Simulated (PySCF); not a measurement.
Molecule: SMILES F[SiH2]SCC(F)F, C₂H₅F₃SSi.

Atoms are numbered as in `[F:1][SiH2:2][S:3][CH2:4][CH:5]([F:6])[F:7]` (H(Xn): hydrogen on atom n).

Spin–spin couplings on one PBE0-D3(BJ)/def2-SVP geometry, PySCF 2.14, gas phase, non-relativistic, equivalent pairs averaged (spin–dipole term only in couplings to heteroatoms); isotopes ¹⁹F, ²⁹Si, ¹³C, ¹H, ³³S; functional B3LYP.

**Question.** How do the couplings (Hz) change with the basis set? Times are CPU seconds on 1 thread of an Arm Neoverse V2, shared host. Far from the basis limit: pcJ-0, 6-31G*, def2-TZVP, cc-pVTZ.

**Answer.** 
```tsv
basis set	functions	¹J(F1,Si2)	¹J(C5,F6)	¹J(Si2,H(Si2))	¹J(C5,H(C5))	¹J(C4,H(C4))	¹J(Si2,S3)	¹J(C4,C5)	core-s
pcJ-0	114	734.7	-404.1	-266.0	165.2	127.9	50.4	29.9	15
6-31G*	116	284.5	-240.4	-234.7	193.1	157.1	15.2	60.0	18
def2-TZVP	259	387.4	-333.2	-227.4	185.9	140.4	20.4	48.2	54
cc-pVTZ	288	362.6	-293.9	-214.1	174.8	131.2	23.1	41.3	64
```

The Fermi-contact term samples the wavefunction at the nucleus, which is why sets with added tight s functions (names with J) are made for couplings.
